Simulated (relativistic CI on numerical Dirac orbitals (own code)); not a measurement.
## Crystal-field levels of Sg³⁺, 6d3

Calculated by Dirac-Coulomb-Breit CI, orbitals from a KLI potential per configuration, QED by a radiative potential, valence Slater integrals scaled by 0.75, one configuration in a parametric crystal field (own radial code).

Field parameters in Wybourne normalisation: Td as Oh with Dq negative (B⁴₀ = 21Dq, B⁴₄ = √(5/14) B⁴₀). The field is a parameter set, without covalency.

S is read from ⟨S²⟩ = S(S + 1).

Levels (cm⁻¹, degeneracy): 0 (4), 9792 (2), 11516 (4), 13030 (4), 15435 (2), 18269 (4), 18651 (2), 19107 (2), 21219 (4), 21229 (2), 24118 (4), 30021 (2).

(1) Which field gives this pattern?
A. Td, 10Dq = -9050 cm⁻¹
B. Td, 10Dq = -17400 cm⁻¹
C. Td, 10Dq = -6250 cm⁻¹
D. Td, 10Dq = -11850 cm⁻¹

## Answers

(1) B. Td, 10Dq = -17400 cm⁻¹, ground level with S = 0.90.
